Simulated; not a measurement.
Consider the isomerisation: `Cc1ccnc2ccccc12` → `Cc1ccc2ccccc2n1`.

Gas-phase electronic energies from the program, PBE0-D4/def2-TZVP geometries. CBS: MP2 limit from def2 TZ/QZ plus the TZ coupled-cluster correction, frozen cores. Functionals use def2-TZVPP. B3LYP here is the variant with VWN-RPA as its local correlation; programs differ in this. HSE06 is defined as in plane-wave codes.

`Cc1ccnc2ccccc12`:

Cartesian coordinates in Å:
```
C -0.899 2.287 -0.763
C -0.113 1.024 -0.904
C 0.617 0.760 -2.032
C 1.347 -0.439 -2.134
N 1.388 -1.356 -1.206
C 0.676 -1.128 -0.075
C 0.710 -2.111 0.936
C 0.014 -1.939 2.100
C -0.749 -0.775 2.304
C -0.801 0.196 1.341
C -0.094 0.049 0.129
H -0.565 2.866 0.102
H -1.962 2.077 -0.619
H -0.793 2.910 -1.651
H 0.639 1.469 -2.852
H 1.923 -0.636 -3.036
H 1.306 -2.996 0.750
H 0.047 -2.700 2.871
H -1.298 -0.648 3.230
H -1.392 1.089 1.509
```

`Cc1ccc2ccccc2n1`:

Cartesian coordinates in Å:
```
C -2.373 1.372 1.917
C -1.227 0.948 1.055
C -0.249 1.901 0.668
C 0.793 1.513 -0.117
C 0.883 0.168 -0.533
C 1.924 -0.324 -1.345
C 1.950 -1.642 -1.712
C 0.936 -2.517 -1.281
C -0.087 -2.065 -0.492
C -0.140 -0.712 -0.097
N -1.171 -0.306 0.685
H -2.016 1.779 2.868
H -3.020 0.519 2.116
H -2.958 2.157 1.430
H -0.344 2.928 1.003
H 1.555 2.221 -0.427
H 2.702 0.358 -1.673
H 2.753 -2.017 -2.337
H 0.968 -3.559 -1.579
H -0.878 -2.721 -0.149
```

```json
{"level": "B3LYP-D4", "ΔE (kJ/mol)": "-5.9", "difference from CCSD(T)/CBS": "-1.0"}
{"level": "ωB97X-V", "ΔE (kJ/mol)": "-6.0", "difference from CCSD(T)/CBS": "-1.1"}
{"level": "PBE", "ΔE (kJ/mol)": "-7.1", "difference from CCSD(T)/CBS": "-2.2"}
{"level": "B3LYP", "ΔE (kJ/mol)": "-8.4", "difference from CCSD(T)/CBS": "-3.5"}
{"level": "r2SCAN0", "ΔE (kJ/mol)": "-6.5", "difference from CCSD(T)/CBS": "-1.6"}
{"level": "HSE06", "ΔE (kJ/mol)": "-7.0", "difference from CCSD(T)/CBS": "-2.1"}
{"level": "BHLYP", "ΔE (kJ/mol)": "-8.0", "difference from CCSD(T)/CBS": "-3.1"}
{"level": "RPA@PBE/def2-TZVPP", "ΔE (kJ/mol)": "-4.3", "difference from CCSD(T)/CBS": "0.6"}
{"level": "MP2/def2-SVP", "ΔE (kJ/mol)": "-4.2", "difference from CCSD(T)/CBS": "0.7"}
{"level": "CCSD/def2-SVP", "ΔE (kJ/mol)": "-5.6", "difference from CCSD(T)/CBS": "-0.7"}
{"level": "CCSD(T)/def2-SVP", "ΔE (kJ/mol)": "-4.9", "difference from CCSD(T)/CBS": "0.0"}
{"level": "SCS-MP2/def2-TZVPP", "ΔE (kJ/mol)": "-4.9", "difference from CCSD(T)/CBS": "0.0"}
{"level": "CCSD(T)/def2-TZVPP", "ΔE (kJ/mol)": "-4.8", "difference from CCSD(T)/CBS": "0.1"}
{"level": "HF/def2-QZVPP", "ΔE (kJ/mol)": "-9.9", "difference from CCSD(T)/CBS": "-5.0"}
{"level": "SCS-MP2/def2-QZVPP", "ΔE (kJ/mol)": "-5.0", "difference from CCSD(T)/CBS": "-0.1"}
{"level": "MP2/CBS(def2)", "ΔE (kJ/mol)": "-3.9", "difference from CCSD(T)/CBS": "1.0"}
{"level": "CCSD(T)/CBS", "ΔE (kJ/mol)": "-4.9", "difference from CCSD(T)/CBS": "0"}
```

Largest T1 diagnostic among the species: 0.012.

In def2-TZVPP, CCSD(T) changes the Hartree–Fock value by +5.1 kJ/mol (the triples alone add +0.8 kJ/mol) and MP2 changes it by +6.1 kJ/mol. Leaving LDA and LC-ωPBE aside and taking each functional with its dispersion term where it has one, the values, not all of them listed here, spread over 2.0 kJ/mol, from B2PLYP to revPBE-D4.

CCSD(T)/CBS has its own doubt, a few kJ/mol and more with outer-core shells, so smaller differences from it don't rank the levels.

Wall-clock times of runs on species here (20 atoms): revPBE-D4/def2-TZVPP single point (2 runs), 2.4 to 2.5 s each; PBE-D4/def2-TZVPP single point (2 runs), 2.9 to 3.2 s each; LC-wPBE/def2-TZVPP single point (2 runs), 3 to 4.2 s each; CCSD(T)/def2-SVP single point (2 runs), 3.3 to 9 s each; MP2/def2-QZVPP single point (2 runs), 8.5 to 16 s each; CCSD(T)/def2-TZVPP single point (2 runs), 27 to 64 s each. They ran on one NVIDIA H100 GPU, with 4 threads of AMD EPYC 7R13. The hosts and some GPUs were shared with other jobs. The program was a development build.
